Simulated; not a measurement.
Values are calculated unless marked as measured or tabulated.
Species: Er2+. Configuration: [Kr] 4d10 4f12.5 5s2 5p5.5 (fractional occupations, a model configuration). Code: a radial shooting solver on a logarithmic mesh with Libxc functionals. Model: Dirac Kohn-Sham, PBE, spin-unpolarised, spherical densities, finite nucleus; open shells fill j = l - 1/2 first; Fermi nuclear charge, rms radius 5.2516 fm.

Normalised radial functions P(r) = r R(r) (large component), r in bohr:

```
   r/bohr * 5s1/2 (the largest magnitude, 1.05, reaches the edge; | marks zero)
 0.003379                             |  *
  0.00458                             |   *
 0.006207                             |   *
 0.008345                             |   *
  0.01131                             |   *
  0.01533                             |  *
  0.02077                             |*
  0.02815                            *|
  0.03816                         *   |
  0.05171                      *      |
  0.07008                       *     |
  0.09498                            *|
   0.1287                             |      *
   0.1745                             |         *
   0.2364                             |  *
   0.3204                   *         |
   0.4343               *             |
   0.5886                           * |
   0.7977                             |                 *
    1.072                             |                          *
    1.453                             |                     *
     1.97                             |           *
     2.67                             |   *
    3.618                             |*
    4.903                             *
    6.645                             *
    9.006                             *
```

5s1/2: eigenvalue -65.730 eV, 4 radial nodes at r = 0.0246, 0.0977, 0.255, 0.603 bohr, <r> = 1.26 bohr, 90 % of the charge inside 1.82 bohr.

The calculation behind this took 0.23 s of wall time on one thread (processor not recorded).
